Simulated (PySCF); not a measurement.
Match the calculated data to a structure.

| technique | computed result |
| --- | --- |
| Rotational structure | rotational constants A, B, C: 28.329, 1.996, 1.889 GHz [PBE0-D3(BJ)/def2-SVP] |
| 13C NMR | chemical shifts (computed TMS as zero) by class: 224.1 (1 C), 94.6 (1 C), 88.1 (1 C) ppm [GIAO PBE0/pcSseg-1] |
| NMR, other nuclei | isotropic shieldings of nuclei other than C and H, by class: 2153 (1 Br) ppm [GIAO PBE0/pcSseg-1] |
| 1H NMR | chemical shifts (computed TMS as zero) by class: 6.02 (1 H), 5.45 (2 H) ppm [GIAO PBE0/pcSseg-1] |
| Dipole | 1.69 D [PBE0/def2-SVPD] |
| UV, strongest line | among the 10 lowest singlet transitions: S7 at 6.94 eV (179 nm, f = 0.767) [TDDFT PBE0/def2-SVPD] |
| Couplings | largest of the computed one-bond spin–spin couplings (means over like bonds): 13C–1H +220.1, 13C–1H +182.3 (×2), 13C–13C +131.5, 13C–13C +118.9 Hz [B3LYP/pcJ-1 (pcSseg-1 on Br)] |
| Polarisability | 62.9 au [PBE0/def2-SVPD] |

Gas-phase values; electronic properties from PySCF, density fitting. Levels stand in brackets. Isolated species at its PBE0-D3(BJ)/def2-SVP geometry, gas phase. Relativistic effects, spin–orbit coupling among them, are left out although an element past zinc is present. NMR classes are plain means over equivalent atoms (diastereotopic ones count apart unless rotation or inversion swaps them), as if these changed places fast.

Task: Which candidate is it?
A. `C#CCBr`
B. `[CH3][Mg][Br]`
C. `C=C=CBr`

Result: C. It is `C=C=CBr`. Numbering: `[CH2:1]=[C:2]=[CH:3][Br:4]`. Its formula, C3H3Br, gives 2 degrees of unsaturation: 0 rings and 2 π bonds in the structure found. 3 carbons fall into 3 classes; from least to most shielded: central carbon of cumulated double bonds [C2] (224.1 ppm), outer carbon of cumulated double bonds [C3] (94.6 ppm), outer carbon of cumulated double bonds [C1] (88.1 ppm). Hydrogen classes from least to most shielded: 1 H on an outer carbon of cumulated double bonds, C3 (6.02 ppm), 2 H on an outer carbon of cumulated double bonds, C1 (5.45 ppm). The other shieldings belong to: 2153 ppm, vinyl bromine [Br4]. The couplings run between: +220.1 Hz, outer carbon of cumulated double bonds [C3] and its hydrogen; +182.3 Hz, outer carbon of cumulated double bonds [C1] and its hydrogen (with 1 like pair); +131.5 Hz, central carbon of cumulated double bonds [C2] and outer carbon of cumulated double bonds [C3]; +118.9 Hz, outer carbon of cumulated double bonds [C1] and central carbon of cumulated double bonds [C2]. The optimised geometry has point group Cs and is an asymmetric top. NMR values of atoms bound to Br lack the spin–orbit term that these neighbours bring.

The others, at the same levels:
- `C#CCBr` fails: its computed strongest line among the 10 lowest singlet transitions is S8 at 7.60 eV (163 nm, f = 0.132) (against S7 at 6.94 eV), static isotropic polarisability is 58.0 au (against 62.9 au) and rotational constant A is 21.500 GHz (against 28.329 GHz).
- `[CH3][Mg][Br]` fails: it has 1 carbon where the 13C data count 3; its computed 13C shifts are -23.1 (1 C) ppm, 1H shifts are -0.65 (3 H) ppm and strongest line among the 10 lowest singlet transitions is S3 at 5.73 eV (216 nm, f = 0.334) (against S7 at 6.94 eV).

Run times: 8 timed runs behind this (inputs of 6 to 7 atoms) took 4.8 to 48 s of wall time each (median 15 s), on one thread of Arm Neoverse N1 (where recorded). For example: PBE0/pcSseg-1 NMR shielding (2 runs, 6 to 7 atoms), 4.8 to 6 s each; PBE0-D3(BJ)/def2-SVP geometry optimisation (2 runs, 7 atoms), 13 to 30 s each; TDDFT PBE0/def2-SVPD (3 runs, 6 to 7 atoms), 5.9 to 48 s each. This isn't a like-for-like benchmark. Some hosts were shared with other jobs.
